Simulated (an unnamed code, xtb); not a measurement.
One start, two levels: C3H8Si (intended: SMILES C/C=C\[SiH3]), torsions set: H5-C1-C2-C3 = 120 deg, C2-C3-Si4-H10 = 180 deg.

```xyz
12

C      1.0876     1.1931    -0.0654
C     -0.3801     1.1286     0.2436
C     -1.0902    -0.0106     0.2362
Si    -0.3779    -1.6792    -0.1546
H      1.2553     1.8506    -0.9439
H      1.6421     1.6109     0.8011
H      1.4725     0.1790    -0.3030
H     -0.8922     2.0552     0.4859
H     -2.1488     0.0314     0.4716
H     -1.4362    -2.6964    -0.0693
H      0.6846    -1.9955     0.8112
H      0.1833    -1.6668    -1.5136
```
Charge 0, spin multiplicity 1.

With GFN2-xTB in xtb 6.7.1 the first stationary point (minimum) lies 6.48 kJ/mol below the start; the intended bonds are there; point group Cs.

**Question.** What does PBE0/def2-TZVP, restricted in the unnamed code give from the same start?

**Answer.** The same connectivity: the first stationary point (very flat minimum (lowest mode 7i cm⁻¹; its symmetry is not resolved)) lies 5.89 kJ/mol below the start; the intended bonds are there; point group Cs.
Bond lengths (Å): C1–C2 1.489, C1–H5 1.095, C1–H6 1.095, C1–H7 1.092, C2–C3 1.334, C2–H8 1.090, C3–Si4 1.865, C3–H9 1.088, Si4–H10 1.487, Si4–H11 1.489, Si4–H12 1.489; angles (°): C2–C1–H5 110.7, C2–C1–H6 110.7, C2–C1–H7 112.5, H5–C1–H6 106.5, H5–C1–H7 108.1, H6–C1–H7 108.1, C1–C2–C3 126.2, C1–C2–H8 115.1, C3–C2–H8 118.8, C2–C3–Si4 125.7, C2–C3–H9 117.2, Si4–C3–H9 117.1, C3–Si4–H10 108.9, C3–Si4–H11 112.0 (the first ones only).  Bonds are judged by distance (1.2 times the sum of covalent radii, 1.32 for bridging hydrogen, 1.5 where pieces are held stiffly; atoms across a flat four-ring of two O, N, S or halogen bridges, and doubly bridged s-block atoms, are not joined).
